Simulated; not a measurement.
Isolated molecules relaxed with PBE0-D4/def2-TZVP; ΔE leaves out vibrations. CCSD(T)/CBS adds triple-zeta CCSD(T) − MP2 to the extrapolated MP2 energy (def2 sets, frozen cores). This one scheme is used for every species. Functionals use def2-TZVPP. For Ga outer-core shells are correlated without core-valence functions, which leaves a few kJ/mol of doubt a bond. Scalar relativity is left out up to krypton. One conformer a species, not always the lowest.

`C=[N][Ga]([Cl])[Cl]` + `OB(F)F` → `[OH][Ga]([Cl])[Cl]` + `C=NB(F)F`  (redistribution)

```tsv
species	revPBE-D4 energy (Eh)
`C=[N][Ga]([Cl])[Cl]`	-2939.15738
`OB(F)F`	-300.57779
`[OH][Ga]([Cl])[Cl]`	-2920.96213
`C=NB(F)F`	-318.76437
```

Question: Work out ΔE.

Answer: ΔE = (-2920.96213) + (-318.76437) − (-2939.15738) − (-300.57779) = 0.00867 Eh = +22.8 kJ/mol. CCSD(T)/CBS gives +27.4 kJ/mol.

Question: What do rigid-rotor, harmonic-oscillator terms from PBE0-D4/def2-TZVP frequencies (298.15 K, 1 bar) make of the CCSD(T)/CBS value? (Estimate.)

Answer: Computed: ΔZPE = -1.0 kJ/mol, ΔH = +26.6 kJ/mol, ΔS = -1 J/(mol·K), ΔG = +26.9 kJ/mol.

Largest T1 diagnostic among the species: 0.013.

The D4 term adds +3.7 kJ/mol with B3LYP and +2.0 kJ/mol with PBE0; it sums over pairs of atoms, weighted by their polarisabilities, and B3LYP, whose exchange is more repulsive, gets the larger term. Leaving LDA and LC-ωPBE aside and taking each functional with its dispersion term where it has one, the values, not all of them listed here, spread over 6.3 kJ/mol, from PBE-D4 to BHLYP-D4. From PBE to PBE0 (25 % exact exchange), in def2-TZVPP and without D4, ΔE moves by +3.8 kJ/mol.

B3LYP here is the variant with VWN-RPA as its local correlation; programs differ in this.

Wall times of runs on species here (5 to 7 atoms): revPBE-D4/def2-TZVPP single point (4 runs), 0.65 to 3.7 s each; PBE-D4/def2-TZVPP single point (4 runs), 0.8 to 4.5 s each; PBE0-D4/def2-TZVP relaxation (4 runs), 7 to 46 s each; PBE0-D4/def2-TZVP vibrational analysis (4 runs), 20 s to 2.8 min each. They ran on 2 to 4 threads of various Arm Neoverse and Intel Xeon processors (where recorded). Some hosts were shared, and the program was a development build.
